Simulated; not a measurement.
Lr73+, configuration [Ar] 3d10 4s2. Method: Dirac Kohn-Sham, LB94 model potential, spin-unpolarised, spherical densities, finite nucleus; Fermi nuclear charge, rms radius 5.95 fm (estimated from 0.836 A^(1/3) + 0.57 fm); computed with a radial shooting solver on a logarithmic mesh with Libxc functionals.

Unscreened Slater integrals over Kohn-Sham orbitals (cm^-1). Large and small components are both included.

F0(4s1/2,4s1/2): 822990
F0(4s1/2,3d5/2): 1017300
G2(4s1/2,3d5/2): 106010
F0(4s1/2,3d3/2): 1027700
G2(4s1/2,3d3/2): 102880
F0(4s1/2,3p3/2): 996750
G1(4s1/2,3p3/2): 111870
F0(3d5/2,3d5/2): 1674700
F2(3d5/2,3d5/2): 863380
F4(3d5/2,3d5/2): 557920
F0(3d5/2,3d3/2): 1714100
F2(3d5/2,3d3/2): 874430
G2(3d5/2,3d3/2): 839900
G4(3d5/2,3d3/2): 542220
F0(3d5/2,3p3/2): 1558200
F2(3d5/2,3p3/2): 741510
G1(3d5/2,3p3/2): 776370
G3(3d5/2,3p3/2): 521860
F0(3d3/2,3d3/2): 1757800
F2(3d3/2,3d3/2): 890450
F0(3d3/2,3p3/2): 1589700
F2(3d3/2,3p3/2): 736290
G1(3d3/2,3p3/2): 745650
G3(3d3/2,3p3/2): 500820
F0(3p3/2,3p3/2): 1492900
F2(3p3/2,3p3/2): 735250

The run behind this needed 0.1 s of wall time on one thread (processor not recorded).
